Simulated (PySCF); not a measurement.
Ligand exchange on a metal centre used in film growth or etching (Mo Cl-CH3). All species are isolated molecules in the gas phase. One relaxed conformer stands for each flexible species; it need not be the lowest.

Quantity: redistribution energy (mixed species minus the weighted end members), in kcal/mol.

Level 1: B3LYP-D3(BJ)/def2-TZVP // PBE-D3(BJ)/def2-SVP (PySCF)
Level 2: PBE-D3(BJ)/def2-TZVP // PBE-D3(BJ)/def2-SVP (PySCF)
Level 3: TPSSh-D3(BJ)/def2-TZVP // PBE-D3(BJ)/def2-SVP (PySCF)
Level 4: M06-2X/6-31G* (LANL2DZ on Mo) // PBE-D3(BJ)/def2-SVP (PySCF)

```
species                                     level 1  level 2  level 3  level 4
------------------------------------------  -------  -------  -------  -------
1 of 6 Cl replaced by CH3: [Mo(Cl)5(CH3)]     -4.53    -1.57      ___    -17.1
4 of 6 Cl replaced by CH3: [Mo(Cl)2(CH3)4]      ___    -8.92      ___    -26.3
2 of 6 Cl replaced by CH3: [Mo(Cl)4(CH3)2]    -11.3    -6.94    -10.2    -27.2
```

Some entries are withheld; supply them.


- 1 of 6 Cl replaced by CH3: [Mo(Cl)5(CH3)], level 3: -3.64
- 4 of 6 Cl replaced by CH3: [Mo(Cl)2(CH3)4], level 1: -13.3
- 4 of 6 Cl replaced by CH3: [Mo(Cl)2(CH3)4], level 3: -11.7
